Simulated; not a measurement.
The numbers below are computed, except where a source is named.
Ionisation ladder of molybdenum, from Mo22+ to Mo41+. Each ion is in the ground configuration listed by NIST, and IE = E(next ion) - E(this ion), with E = 0 for the bare nucleus. Code: a radial shooting solver on a logarithmic mesh with Libxc functionals. Model: scalar-relativistic Kohn-Sham, LDA (Slater exchange, VWN5 correlation), spin-polarised, spherical densities, finite nucleus; open shells are filled with parallel spins first (spin-orbit coupling, left out, can overturn this in heavy ions); Fermi nuclear charge, rms radius 4.4091 fm.

[
 {"species": "Mo22+", "configuration": "[Ar] 3d2", "E (hartree)": "-3758.18165", "IE, Delta-SCF (eV)": "1016.9", "-e(HOMO) (eV)": "985.49", "HOMO": "3d up", "IE, NIST (eV)": "1019", "kind": "theory", "error (eV)": "-2.1"},
 {"species": "Mo23+", "configuration": "[Ar] 3d1", "E (hartree)": "-3720.81116", "IE, Delta-SCF (eV)": "1080.9", "-e(HOMO) (eV)": "1048.9", "HOMO": "3d up", "IE, NIST (eV)": "1082", "kind": "theory", "error (eV)": "-1.1"},
 {"species": "Mo24+", "configuration": "[Ar]", "E (hartree)": "-3681.09011", "IE, Delta-SCF (eV)": "1272.2", "-e(HOMO) (eV)": "1243.4", "HOMO": "3p", "IE, NIST (eV)": "1263", "kind": "semi-emp.", "error (eV)": "+9.2"},
 {"species": "Mo25+", "configuration": "[Ne] 3s2 3p5", "E (hartree)": "-3634.33718", "IE, Delta-SCF (eV)": "1330.5", "-e(HOMO) (eV)": "1301.7", "HOMO": "3p down", "IE, NIST (eV)": "1320", "kind": "semi-emp.", "error (eV)": "+10.9"},
 {"species": "Mo26+", "configuration": "[Ne] 3s2 3p4", "E (hartree)": "-3585.44110", "IE, Delta-SCF (eV)": "1388.5", "-e(HOMO) (eV)": "1360.0", "HOMO": "3p down", "IE, NIST (eV)": "1385", "kind": "semi-emp.", "error (eV)": "+3.4"},
 {"species": "Mo27+", "configuration": "[Ne] 3s2 3p3", "E (hartree)": "-3534.41581", "IE, Delta-SCF (eV)": "1464.0", "-e(HOMO) (eV)": "1433.8", "HOMO": "3p up", "IE, NIST (eV)": "1462", "kind": "semi-emp.", "error (eV)": "+2.0"},
 {"species": "Mo28+", "configuration": "[Ne] 3s2 3p2", "E (hartree)": "-3480.61490", "IE, Delta-SCF (eV)": "1525.0", "-e(HOMO) (eV)": "1494.8", "HOMO": "3p up", "IE, NIST (eV)": "1537", "kind": "semi-emp.", "error (eV)": "-12.0"},
 {"species": "Mo29+", "configuration": "[Ne] 3s2 3p1", "E (hartree)": "-3424.57248", "IE, Delta-SCF (eV)": "1585.5", "-e(HOMO) (eV)": "1555.7", "HOMO": "3p up", "IE, NIST (eV)": "1587", "kind": "semi-emp.", "error (eV)": "-1.5"},
 {"species": "Mo30+", "configuration": "[Ne] 3s2", "E (hartree)": "-3366.30625", "IE, Delta-SCF (eV)": "1729.2", "-e(HOMO) (eV)": "1702.7", "HOMO": "3s", "IE, NIST (eV)": "1730", "kind": "semi-emp.", "error (eV)": "-0.9"},
 {"species": "Mo31+", "configuration": "[Ne] 3s1", "E (hartree)": "-3302.75896", "IE, Delta-SCF (eV)": "1794.2", "-e(HOMO) (eV)": "1767.8", "HOMO": "3s up", "IE, NIST (eV)": "1790.9", "kind": "semi-emp.", "error (eV)": "+3.3"},
 {"species": "Mo32+", "configuration": "[Ne]", "E (hartree)": "-3236.82390", "IE, Delta-SCF (eV)": "4290.9", "-e(HOMO) (eV)": "4207.4", "HOMO": "2p", "IE, NIST (eV)": "4259", "kind": "semi-emp.", "error (eV)": "+31.9"},
 {"species": "Mo33+", "configuration": "[He] 2s2 2p5", "E (hartree)": "-3079.13599", "IE, Delta-SCF (eV)": "4459.8", "-e(HOMO) (eV)": "4376.5", "HOMO": "2p down", "IE, NIST (eV)": "4430", "kind": "semi-emp.", "error (eV)": "+29.8"},
 {"species": "Mo34+", "configuration": "[He] 2s2 2p4", "E (hartree)": "-2915.24211", "IE, Delta-SCF (eV)": "4626.5", "-e(HOMO) (eV)": "4544.8", "HOMO": "2p down", "IE, NIST (eV)": "4618", "kind": "semi-emp.", "error (eV)": "+8.5"},
 {"species": "Mo35+", "configuration": "[He] 2s2 2p3", "E (hartree)": "-2745.22121", "IE, Delta-SCF (eV)": "4854.5", "-e(HOMO) (eV)": "4766.3", "HOMO": "2p up", "IE, NIST (eV)": "4800", "kind": "semi-emp.", "error (eV)": "+54.5"},
 {"species": "Mo36+", "configuration": "[He] 2s2 2p2", "E (hartree)": "-2566.82288", "IE, Delta-SCF (eV)": "5032.2", "-e(HOMO) (eV)": "4944.3", "HOMO": "2p up", "IE, NIST (eV)": "5084", "kind": "semi-emp.", "error (eV)": "-51.8"},
 {"species": "Mo37+", "configuration": "[He] 2s2 2p1", "E (hartree)": "-2381.89213", "IE, Delta-SCF (eV)": "5207.5", "-e(HOMO) (eV)": "5121.4", "HOMO": "2p up", "IE, NIST (eV)": "5287", "kind": "semi-emp.", "error (eV)": "-79.5"},
 {"species": "Mo38+", "configuration": "[He] 2s2", "E (hartree)": "-2190.51976", "IE, Delta-SCF (eV)": "5543.5", "-e(HOMO) (eV)": "5478.6", "HOMO": "2s", "IE, NIST (eV)": "5548", "kind": "semi-emp.", "error (eV)": "-4.5"},
 {"species": "Mo39+", "configuration": "[He] 2s1", "E (hartree)": "-1986.79977", "IE, Delta-SCF (eV)": "5713.2", "-e(HOMO) (eV)": "5648.3", "HOMO": "2s up", "IE, NIST (eV)": "5713.2", "kind": "theory", "error (eV)": "0.0"},
 {"species": "Mo40+", "configuration": "[He]", "E (hartree)": "-1776.84331", "IE, Delta-SCF (eV)": "23809", "-e(HOMO) (eV)": "23548", "HOMO": "1s", "IE, NIST (eV)": "23810.7", "kind": "theory", "error (eV)": "-1.6"},
 {"species": "Mo41+", "configuration": "1s1", "E (hartree)": "-901.87629", "IE, Delta-SCF (eV)": "24541", "-e(HOMO) (eV)": "24278", "HOMO": "1s up", "IE, NIST (eV)": "24572.2", "kind": "theory", "error (eV)": "-30.9"}
]

Reference values: NIST Atomic Spectra Database (exp. = measured, semi-emp. = semi-empirical, theory = theoretical value adopted there). Errors are taken from the NIST values before rounding. The ionisation energy per charge of the ion left behind rises most, in proportion, at Mo40+ ([He]), from 142.83 to 580.71 eV. Against the entries that are not theoretical the mean signed error is +0.1 % and the largest -1.5 %. Open shells are spherical and high-spin; term and fine-structure splittings are not resolved.

Timing: 20 timed runs behind this took 0.04 to 0.16 s of wall time each (median 0.11 s), on one thread (processor not recorded).
